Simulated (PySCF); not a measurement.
Field gradients from PBE0/pcSseg-1 densities (PySCF, non-relativistic) at GFN2-xTB geometries, isolated species, one conformer each; χzz is the principal value of largest magnitude, with Q(14N) = 0.02044 b, Q(17O) = −0.0256 b. GFN2-xTB bond lengths can be off by several hundredths of an ångström, more for odd bonds, and the gradients follow them. These gradients aren't converged with respect to the basis.

(1) These 14N couplings (χzz in MHz, η) are listed in rising order: (-5.382, 0.36); (-5.107, 0.24); (-4.658, 0.10); (-4.167, 0.12); (-3.631, 0.48); (-3.366, 0.53). Assign them to: N6 (nitrogen bridging silicon atoms) in `[CH3:1][N:2]([CH3:3])[Si@H:4]([F:5])[NH:6][SiH3:7]`; N1 (nitrile nitrogen) in `[N:1]#[C:2]/[CH:3]=[C:4]1/[CH2:5][CH2:6][CH2:7][CH2:8][C@@H:9]1[C:10]#[N:11]`; N7 (pyrrole-type nitrogen) in `[F:1][c:2]1[cH:3][cH:4][cH:5][c:6](-[n:7]2[n:8][cH:9][c:10]([F:11])[n:12]2)[cH:13]1`; N9 (pyridine-type nitrogen) in `[F:1][c:2]1[cH:3][cH:4][c:5](-[n:6]2[n:7][cH:8][n:9][c:10]2[F:11])[cH:12][cH:13]1`; N5 (pyridine-type nitrogen) in `[CH3:1][CH2:2][c:3]1[n:4][n:5][c:6]([CH3:7])[o:8]1`; N2 (imine nitrogen) in `[CH2:1]=[N:2][C:3](=[CH2:4])[NH:5][C:6]([CH3:7])=[O:8]`.

(2) Rank these 17O sites by the size of the quadrupole coupling, smallest first.
A. The furan-type oxygen of `CCc1nnc(C)o1`
B. The amide oxygen of `C=NC(=C)NC(C)=O`
C. O3 (ring oxygen) in `[F:1][c:2]1[o:3][cH:4][c:5]2[n+:6]1[CH2:7][O:8][CH2:9]2`

Answers

(1) -5.382 MHz, η 0.36: N2 (imine nitrogen) in `[CH2:1]=[N:2][C:3](=[CH2:4])[NH:5][C:6]([CH3:7])=[O:8]`; -5.107 MHz, η 0.24: N5 (pyridine-type nitrogen) in `[CH3:1][CH2:2][c:3]1[n:4][n:5][c:6]([CH3:7])[o:8]1`; -4.658 MHz, η 0.10: N1 (nitrile nitrogen) in `[N:1]#[C:2]/[CH:3]=[C:4]1/[CH2:5][CH2:6][CH2:7][CH2:8][C@@H:9]1[C:10]#[N:11]`; -4.167 MHz, η 0.12: N9 (pyridine-type nitrogen) in `[F:1][c:2]1[cH:3][cH:4][c:5](-[n:6]2[n:7][cH:8][n:9][c:10]2[F:11])[cH:12][cH:13]1`; -3.631 MHz, η 0.48: N7 (pyrrole-type nitrogen) in `[F:1][c:2]1[cH:3][cH:4][cH:5][c:6](-[n:7]2[n:8][cH:9][c:10]([F:11])[n:12]2)[cH:13]1`; -3.366 MHz, η 0.53: N6 (nitrogen bridging silicon atoms) in `[CH3:1][N:2]([CH3:3])[Si@H:4]([F:5])[NH:6][SiH3:7]`.

(2) A (8.024 MHz), C (9.079 MHz), B (10.41 MHz).

All sites together:

```tsv
nucleus	site	Vzz (au)	η	χzz (MHz)
14N	N6 (nitrogen bridging silicon atoms) in [CH3:1][N:2]([CH3:3])[Si@H:4]([F:5])[NH:6][SiH3:7]	-0.701	0.53	-3.366
14N	N1 (nitrile nitrogen) in [N:1]#[C:2]/[CH:3]=[C:4]1/[CH2:5][CH2:6][CH2:7][CH2:8][C@@H:9]1[C:10]#[N:11]	-0.970	0.10	-4.658
14N	N7 (pyrrole-type nitrogen) in [F:1][c:2]1[cH:3][cH:4][cH:5][c:6](-[n:7]2[n:8][cH:9][c:10]([F:11])[n:12]2)[cH:13]1	-0.756	0.48	-3.631
14N	N9 (pyridine-type nitrogen) in [F:1][c:2]1[cH:3][cH:4][c:5](-[n:6]2[n:7][cH:8][n:9][c:10]2[F:11])[cH:12][cH:13]1	-0.868	0.12	-4.167
14N	N5 (pyridine-type nitrogen) in [CH3:1][CH2:2][c:3]1[n:4][n:5][c:6]([CH3:7])[o:8]1	-1.063	0.24	-5.107
14N	N2 (imine nitrogen) in [CH2:1]=[N:2][C:3](=[CH2:4])[NH:5][C:6]([CH3:7])=[O:8]	-1.121	0.36	-5.382
17O	O3 (ring oxygen) in [F:1][c:2]1[o:3][cH:4][c:5]2[n+:6]1[CH2:7][O:8][CH2:9]2	1.509	0.08	-9.079
17O	the amide oxygen of C=NC(=C)NC(C)=O	-1.730	0.10	10.41
17O	the furan-type oxygen of CCc1nnc(C)o1	1.334	0.07	-8.024
```

Cost: 7 timed runs behind this (PBE0/pcSseg-1 NMR shielding; inputs of 14 to 21 atoms) needed 22 to 76 s of wall time each (median 50 s), on one thread of Arm Neoverse V1 or Intel Xeon Platinum 8259CL (where recorded). Some hosts were shared with other jobs.
